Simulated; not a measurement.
`N[SiH2]C(Cl)Cl` + `BNC` → `BN(C)[SiH2]N` + `ClCCl`  (ligand exchange at the Si–C bond)

Computed with an electronic-structure code on PBE0-D4/def2-TZVP structures; ΔE is electronic, products minus reactants. CBS: MP2 limit from def2 TZ/QZ plus the TZ coupled-cluster correction, frozen cores. This one scheme is used for every species. DFT in def2-TZVPP. B3LYP here is the variant with VWN-RPA as its local correlation; programs differ in this. One conformer a species, not always the lowest.

| level | ΔE (kJ/mol) | difference from CCSD(T)/CBS |
| --- | --- | --- |
| PBE-D4 | -37.1 | 7.5 |
| r2SCAN-D4 | -42.7 | 1.9 |
| PBE0-D4 | -41.1 | 3.5 |
| B3LYP-D4 | -43.6 | 1.0 |
| ωB97M-V | -44.2 | 0.4 |
| B2PLYP | -45.6 | -1.0 |
| PBE0 | -40.9 | 3.7 |
| B3LYP | -43.2 | 1.4 |
| MP2/def2-TZVPP | -48.1 | -3.5 |
| SCS-MP2/def2-TZVPP | -49.2 | -4.6 |
| HF/def2-QZVPP | -53.9 | -9.3 |
| MP2/def2-QZVPP | -46.5 | -1.9 |
| SCS-MP2/def2-QZVPP | -47.7 | -3.1 |
| HF/CBS(def2) | -53.9 | -9.3 |
| MP2/CBS(def2) | -45.1 | -0.5 |
| CCSD/CBS(def2) | -45.7 | -1.1 |
| CCSD(T)/CBS | -44.6 | 0 |

Largest T1 diagnostic among the species: 0.012.

In def2-TZVPP, CCSD(T) changes the Hartree–Fock value by +5.7 kJ/mol (the triples alone add +1.2 kJ/mol) and MP2 changes it by +5.2 kJ/mol. From PBE to PBE0 (25 % exact exchange), in def2-TZVPP and without D4, ΔE moves by −4.1 kJ/mol.

CCSD(T)/CBS has its own doubt, a few kJ/mol and more with outer-core shells, so smaller differences from it don't rank the levels.

Wall times of runs on species here (5 to 14 atoms): PBE-D4/def2-TZVPP single point (4 runs), 0.9 to 2.9 s each; B3LYP-D4/def2-TZVPP single point (4 runs), 1.1 to 6 s each; MP2/def2-QZVPP single point (3 runs), 4.6 to 34 s each; CCSD(T)/def2-TZVPP single point (4 runs), 3.8 s to 3.9 min each. They ran on 4 threads of various Arm Neoverse processors. The hosts were shared, so the times are rough. The program was a development build.
